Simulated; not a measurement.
Reactions of C2H7BO (`CB(C)O`).

Program: an electronic-structure code. Geometries: PBE0-D4/def2-TZVP. ΔE: electronic, gas phase. CBS: MP2 limit from def2 TZ/QZ plus the TZ coupled-cluster correction, frozen cores. This one scheme is used for every species. Triplets are unrestricted, without spin–orbit coupling. def2 core potentials past Kr. For Br, I, Se, Ti outer-core shells are correlated without core-valence functions, which leaves a few kJ/mol of doubt a bond. Scalar relativity is left out up to krypton. Each species was taken in one conformer, which may not be the lowest.

```json
{"reaction": "`CB(C)O` + H₂Se → `CB(O)[SeH]` + CH₄", "MP2/CBS(def2) (kJ/mol)": "-73"}
{"reaction": "`CB(C)O` → `[CH2]` (triplet) + `CBO`", "MP2/CBS(def2) (kJ/mol)": "495"}
{"reaction": "`CB(C)O` + CH₃NH₂ → `CB(C)CN` + H₂O", "MP2/CBS(def2) (kJ/mol)": "134"}
{"reaction": "`CB(C)O` → `CBCO`", "MP2/CBS(def2) (kJ/mol)": "254"}
{"reaction": "`CB(C)O` + `[SiH3]C[SiH2]I` → `CB(O)[SiH2]I` + `CC[SiH3]`", "MP2/CBS(def2) (kJ/mol)": "93"}
{"reaction": "`CB(C)O` + H₂ → `CBO` + CH₄", "MP2/CBS(def2) (kJ/mol)": "-18"}
{"reaction": "`CB(C)O` + `[OH][Ti]([F])([Cl])[SeH]` → `C[Se][Ti]([OH])([F])[Cl]` + `CBO`", "MP2/CBS(def2) (kJ/mol)": "44"}
{"reaction": "`CB(C)O` → `CBOC`", "MP2/CBS(def2) (kJ/mol)": "103"}
{"reaction": "`CB(C)O` + CH₃NH₂ → `CNB(C)C` + H₂O", "MP2/CBS(def2) (kJ/mol)": "-3"}
{"reaction": "`CB(C)O` + HBr → `CB(O)Br` + CH₄", "MP2/CBS(def2) (kJ/mol)": "-101"}
```

Problem. Give the CCSD(T)/CBS values in the same order. (An estimate is asked.)

Solution. Computed: -67, 482, 135, 248, 86, -21, 47, 98, 0, -94 kJ/mol.

Largest T1 diagnostic: 0.023, for `[OH][Ti]([F])([Cl])[SeH]`.

Wall times of runs on species here (2 to 15 atoms): PBE0-D4/def2-TZVP relaxation (20 runs), 0.15 to 59 s each on 2 to 4 threads, plus one NVIDIA H100 GPU for 2 of the runs; PBE0-D4/def2-TZVP vibrational analysis (16 runs), 0.15 s to 3.6 min each on 2 to 4 threads. They ran on various AMD EPYC, Arm Neoverse and Intel Xeon processors (where recorded). Some hosts and some GPUs were shared with other jobs. The program was a development build.
